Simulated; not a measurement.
Relaxation of a periodic cell of 26 atoms, LiH$_{16}$ClO$_{8}$ (packed as 8 H2O + 1 Li + 1 Cl, density as packed 1.36 g/cm³ with natural masses), to a largest force component of 0.3 eV/Å in at most 15 steps.

Theory: DFT r2SCAN-D3(BJ), scalar-relativistic, plane waves, PAW. Settings: accuracy low, cutoff 500 eV, k mesh 1x1x1, fermi-dirac smearing 0.05 eV, no spin polarisation.

```xyz
26
Lattice="6.1020 0.0000 0.0000 0.0000 6.1020 0.0000 0.0000 0.0000 6.1020" Properties=species:S:1:pos:R:3
O 3.745 3.210 5.176
H 2.930 3.332 5.684
H 3.438 2.903 4.310
O 1.717 5.324 1.057
H 1.099 5.492 0.329
H 2.581 5.565 0.690
O 6.178 0.938 1.214
H 6.368 0.765 2.148
H 5.305 0.541 1.075
O 3.261 2.339 1.549
H 3.288 1.391 1.355
H 4.153 2.648 1.331
O 4.394 5.309 3.551
H 4.265 6.069 2.964
H 4.451 4.554 2.946
O 0.016 1.357 4.476
H 0.678 1.844 3.965
H -0.584 1.002 3.804
O 1.169 5.218 3.942
H 1.630 6.054 3.781
H 0.501 5.179 3.241
O 2.636 1.028 5.536
H 2.158 1.853 5.364
H 3.511 1.320 5.830
Li 0.171 3.292 2.108
Cl 5.335 5.125 5.830
```

Q: Where does it end, and by what steps?

A: It did not converge within its limit. Limits of this set-up: coarse k mesh, low accuracy level. After 14 steps the energy has fallen by 9.679 eV; H21 moved furthest, 1.58 Å. Joined: O4–Li25 (2.76 → 2.16 Å), O10–Li25 (3.21 → 2.00 Å), O19–Li25 (2.84 → 2.03 Å), Li25–Cl26 (3.15 → 2.73 Å).

```
step  energy less start (eV)  largest force component (eV/Å)  accepted
   0                  0.0000                           3.330       yes
   1                 -2.2062                           2.633       yes
   2                 -3.6729                           2.356       yes
   3                 -5.1849                           1.568       yes
   4                 -6.1377                           1.308       yes
   5                 -6.8641                           1.319       yes
   6                 -7.4560                           1.152       yes
   7                 -7.8605                           2.074       yes
   8                 -8.2345                           1.755       yes
   9                 -8.6012                           1.069       yes
  10                 -8.9189                           0.700       yes
  11                 -9.1766                           0.851       yes
  12                 -9.3855                           0.932       yes
  13                 -9.5438                           0.679       yes
  14                 -9.6795                           0.772       yes
```

```xyz
26
Lattice="6.1020 0.0000 0.0000 0.0000 6.1020 0.0000 0.0000 0.0000 6.1020" Properties=species:S:1:pos:R:3
O 4.030 3.231 4.025
H 3.382 3.407 4.726
H 3.522 2.881 3.268
O 1.742 5.446 1.546
H 0.942 5.312 0.984
H 2.415 5.747 0.910
O 6.393 1.700 1.728
H 6.976 0.934 1.873
H 6.063 1.566 0.819
O 2.947 2.722 1.509
H 2.879 2.015 0.831
H 3.706 3.274 1.220
O 4.434 5.968 3.421
H 4.696 6.036 2.490
H 4.355 5.007 3.587
O -0.008 1.324 4.952
H -0.380 2.200 4.723
H -0.554 0.705 4.415
O 1.095 4.142 3.895
H 1.436 5.024 3.650
H 0.400 4.304 4.556
O 2.592 0.875 5.592
H 1.702 1.103 5.235
H 3.213 0.867 4.826
Li 1.134 3.421 1.996
Cl 5.284 4.442 6.480
```

Run time: 72 s on 1 thread of Intel(R) Xeon(R) Platinum 8488C (Sapphire Rapids) (shared host), peak memory 0.58 GiB.
